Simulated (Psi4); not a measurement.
NO, charge +1, singlet, geometry from GFN2-xTB (a state made from the parent by changing its charge).

Psi4 was given this input:
```
memory 2 GB

molecule {
1 1
N    -0.00000000   -0.00000000   -0.56106207
O     0.00000000    0.00000000    0.49092931
}

set {
  basis 6-31g*
  stability_analysis check
  scf_type pk
}

energy('scf')
print_variables()
```

Task: What does this run give for the number of basis functions, nuclear repulsion energy, total energy?

Result: 
| Property | Result |
|---|---|
| number of basis functions | 30 |
| nuclear repulsion energy | 28.1694 Eh |
| total energy | -128.9091 Eh |
